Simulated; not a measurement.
Bh2+, 105 electrons, occupied as [Rn] 5f14 6d4 7s1.

All-electron calculation, non-relativistic Kohn-Sham, PBEsol, spin-unpolarised, spherical densities, point nucleus; relativity is left out, which matters for an element this heavy. Program: a radial shooting solver on a logarithmic mesh with Libxc functionals.

Energy parts (eV):
part                       energy
total                  -999531.53
kinetic                 999345.47
electron-nucleus      -2369147.55
Hartree                 385270.53
exchange-correlation    -14999.97

Orbitals (lengths in bohr, moments of r in powers of bohr; r(max) is where P^2 peaks; r(90%) holds 90 % of the orbital's charge):
| orbital | occ. | eigenvalue (eV) | r(90%) | <r^2> | r(max) |
|---|---|---|---|---|---|
| 1s | 2 | -137457.8 | 0.0251 | 0.0002662 | 0.009381 |
| 2s | 2 | -24599.74 | 0.0899 | 0.004042 | 0.05055 |
| 2p | 6 | -23922.87 | 0.0796 | 0.002956 | 0.03904 |
| 3s | 2 | -6530.601 | 0.210 | 0.02380 | 0.1353 |
| 3p | 6 | -6187.726 | 0.203 | 0.02155 | 0.1264 |
| 3d | 10 | -5546.163 | 0.181 | 0.01608 | 0.09786 |
| 4s | 2 | -1798.962 | 0.426 | 0.1015 | 0.2895 |
| 4p | 6 | -1632.135 | 0.427 | 0.1003 | 0.2851 |
| 4d | 10 | -1318.644 | 0.424 | 0.09600 | 0.2709 |
| 4f | 14 | -877.6714 | 0.408 | 0.08309 | 0.2233 |
| 5s | 2 | -429.0944 | 0.836 | 0.3957 | 0.5723 |
| 5p | 6 | -358.0559 | 0.866 | 0.4199 | 0.5827 |
| 5d | 10 | -229.9434 | 0.943 | 0.4843 | 0.6062 |
| 6s | 2 | -78.1033 | 1.83 | 1.866 | 1.189 |
| 5f | 14 | -70.4927 | 1.20 | 0.7251 | 0.6643 |
| 6p | 6 | -56.4385 | 2.03 | 2.263 | 1.278 |
| 6d | 4 | -24.0633 | 2.82 | 4.095 | 1.578 |
| 7s | 1 | -17.7136 | 4.44 | 10.85 | 2.826 |

The highest occupied level is 7s at -17.714 eV. The electron density at the nucleus is 8.883e+05 e/bohr^3. Virial ratio -V/T = 2.00019.

Cost: the calculation behind this took 0.15 s on one thread (processor not recorded).
